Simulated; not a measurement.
The numbers below are computed, except where a source is named.
Ts12+, 105 electrons, occupied as [Rn] 5f(5/2: 6, 7/2: 7) 6d(3/2: 4, 5/2: 2) (not the ground configuration). Level of theory: Dirac Kohn-Sham, PBE, spin-unpolarised, spherical densities, finite nucleus; Fermi nuclear charge, rms radius 6.13 fm (estimated from 0.836 A^(1/3) + 0.57 fm) (a radial shooting solver on a logarithmic mesh with Libxc functionals).

Radial electron density D(r) = 4 pi r^2 rho(r):

r (bohr)   D(r) (e/bohr)
0.0007654          78.24
0.0008839          89.49
0.001021           101.8
0.001179           115.0
0.001362           129.0
0.001572           143.7
0.001816           158.6
0.002097           173.5
0.002422           187.7
0.002797           200.8
0.00323            211.8
0.003731           220.2
0.004309           225.3
0.004976           226.5
0.005747           223.7
0.006637           217.3
0.007665           208.2
0.008852           198.1
0.01022            189.2
0.01181            183.9
0.01363            184.4
0.01575            191.7
0.01819            204.7
0.021              220.3
0.02426            233.5
0.02801            239.2
0.03235            234.6
0.03736            221.5
0.04315            206.9
0.04983            200.2
0.05755            207.3
0.06646            225.7
0.07676            242.7
0.08864            243.6
0.1024             223.5
0.1182             193.8
0.1365             175.2
0.1577             178.4
0.1821             192.0
0.2103             191.8
0.2429             165.1
0.2805             124.3
0.324              93.23
0.3741             83.00
0.4321             84.16
0.499              81.21
0.5763             69.03
0.6656             53.18
0.7686             39.98
0.8877             30.60
1.025              22.96
1.184              15.63
1.367              9.057
1.579              4.268
1.824              1.581
2.106             0.4432
2.432            0.08933
2.809            0.01222
3.244           0.001070

D(r) has 5 maxima, at r = 0.00486, 0.0282, 0.0831, 0.196, 0.443 bohr, and minima at 0.0126, 0.0498, 0.143, 0.383 bohr, inside which lie 2.35, 10.41, 30.28, 63.84 electrons.

The calculation behind this took 0.27 s of wall time on one thread (processor not recorded).
